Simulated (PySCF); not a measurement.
Ranking problems on computed properties.

Species are written as SMILES; each is one conformer at its optimised geometry, gas phase, non-relativistic unless stated; the electronic structure was computed with PySCF and density fitting.

Dipoles, sizes and rotational constants follow the conformer. The torsions of the flexible species, by atom-mapped SMILES:
- `[CH3:1][O:2][Si@:3]([OH:4])([SiH3:5])[SiH2:6][SiH3:7]`: C1–O2–Si3–O4 62°, O2–Si3–Si6–Si7 -29°, H–O4–Si3–O2 56°
- `[CH3:1][S:2][Si@@H:3]([CH2:4][F:5])[C@@H:6]([F:7])[CH2:8][SiH3:9]`: C1–S2–Si3–C4 62°, S2–Si3–C4–F5 -71°, S2–Si3–C6–F7 -178°, Si3–C6–C8–Si9 179°
- `[CH3:1][CH2:2][CH2:3][CH2:4][n:5]1[cH:6][cH:7][cH:8][n:9]1`: C1–C2–C3–C4 -177°, C2–C3–C4–N5 67°, C3–C4–N5–C6 80°
- `[CH3:1][SiH2:2][Si@@:3]([OH:4])([SiH3:5])[O:6][SiH3:7]`: C1–Si2–Si3–O4 -70°, Si2–Si3–O6–Si7 -76°, H–O4–Si3–Si2 -67°
- `[CH3:1][CH:2]([CH3:3])[CH2:4][N:5]([SiH3:6])[N:7]([CH3:8])[CH3:9]`: C1–C2–C4–N5 83°, C2–C4–N5–Si6 118°, C4–N5–N7–C8 129°
- `[CH:1]#[C:2][CH:3]([CH2:4][CH3:5])[CH2:6][CH3:7]`: C2–C3–C4–C5 63°, C2–C3–C6–C7 -63°
- `[CH3:1][CH:2]([CH3:3])[NH:4][N:5]([SiH3:6])[CH:7]([CH3:8])[CH3:9]`: C1–C2–N4–N5 146°, C2–N4–N5–Si6 64°, N4–N5–C7–C8 69°

The conformers of `C=C[C@@H](C)[C@@H](C)CCN`, `C#C[Si@@H]1C=C[Si@H](O[SiH3])C1`, `[SiH3][C@@H]1CSCCC[SiH2]1`, `C=C[C@H]1C=NN(CC)C1` and `CSC[Si@@H]1CCC[SiH2]1` aren't listed.

Problem. Rank by smallest rotational constant, lowest first (GFN2-xTB).
A. `CO[Si@](O)([SiH3])[SiH2][SiH3]`
B. `CS[Si@@H](CF)[C@@H](F)C[SiH3]`
C. `C[SiH2][Si@@](O)([SiH3])O[SiH3]`
D. `CCCCN1C=CC=N1`

Solution. B (0.414 GHz), A (0.567 GHz), C (0.617 GHz), D (0.885 GHz).

Problem. Rank by HOMO energy, lowest first (PBE0/pcSseg-1 at GFN2-xTB geometries).
A. `C=C[C@H]1C=NN(CC)C1`
B. `[SiH3][C@@H]1CSCCC[SiH2]1`
C. `CC(C)CN([SiH3])N(C)C`
D. `C[SiH2][Si@@](O)([SiH3])O[SiH3]`
E. `C=C[C@H]([C@@H](C)CCN)C`
F. `C#C[Si@@H]1C=C[Si@H](O[SiH3])C1`

Solution. F (-7.89 eV), D (-7.33 eV), E (-6.69 eV), B (-6.48 eV), C (-6.12 eV), A (-5.67 eV).

Problem. Give the two extremes of that set in hartree.

Solution. `C#C[Si@@H]1C=C[Si@H](O[SiH3])C1`: -0.290 Eh; `C=C[C@H]1C=NN(CC)C1`: -0.208 Eh.

Problem. Rank by HOMO–LUMO gap, highest first (PBE0/pcSseg-1 at GFN2-xTB geometries).
A. `C=C[C@@H](C)[C@@H](C)CCN`
B. `N1N(C[C@H](C=1)C=C)CC`
C. `CCCCN1C=CC=N1`
D. `CO[Si@](O)([SiH3])[SiH2][SiH3]`
E. `C1[Si@@H](O[SiH3])C=C[Si@H]1C#C`
F. `CSC[Si@@H]1CCC[SiH2]1`
G. `CC(C)NN([SiH3])C(C)C`
H. `C#CC(CC)CC`

Solution. H (8.77 eV), C (7.60 eV), A (7.19 eV), G (7.07 eV), E (6.96 eV), D (6.59 eV), F (6.34 eV), B (5.55 eV).

Problem. Give the two extremes of that set in kcal/mol.

Solution. `C=C[C@H]1C=NN(CC)C1`: 128 kcal/mol; `C#CC(CC)CC`: 202 kcal/mol.

Problem. Rank by dipole moment, lowest first (PBE0/pcSseg-1 at GFN2-xTB geometries).
A. `c1n(ncc1)CCCC`
B. `O([Si@]([SiH2][SiH3])(O)[SiH3])C`
C. `C[SiH2][Si@@](O)([SiH3])O[SiH3]`
D. `[SiH3]C[C@@H]([Si@H](CF)SC)F`
E. `C(C)(C)NN([SiH3])C(C)C`

Solution. E (0.63 D), D (0.85 D), C (1.14 D), B (1.58 D), A (2.17 D).

Problem. Give the two extremes of that set in atomic units.

Solution. `CC(C)NN([SiH3])C(C)C`: 0.25 au; `CCCCn1cccn1`: 0.86 au.

Time and hardware: 12 timed runs behind this (PBE0/pcSseg-1 NMR shielding; inputs of 19 to 27 atoms) took 28 s to 3.6 min of wall time each (median 63 s), on one thread of various Arm Neoverse and Intel Xeon processors (where recorded). Some hosts were shared with other jobs, which can slow a run.
